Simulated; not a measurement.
Q: Coulomb parameter of the 5d shell of the tantalum ion Ta3+ in the model configuration [Xe] 4f14 5d1 6p1, as a second difference U = [E(n + 0.5) + E(n - 0.5) - 2 E(n)] / (0.5)^2 with all orbitals relaxed. "Bare": the charge of the atom changes with n. "Screened": the 6p shell takes up the change at fixed total charge, which measures U(5d,5d) + U(6p,6p) - 2 U(5d,6p). Method: scalar-relativistic Kohn-Sham, LDA (Slater exchange, Perdew-Wang correlation), spin-unpolarised, spherical densities, point nucleus; computed with a radial shooting solver on a logarithmic mesh with Libxc functionals. Estimate both.

A: U(bare) = 11.742 eV, U(screened by 6p) = 1.677 eV, against the Slater integral F0(5d,5d) = 13.797 eV with frozen orbitals.

Run times: 5 timed runs behind this took 0.21 to 0.22 s of wall time each (median 0.21 s), on one thread (processor not recorded).
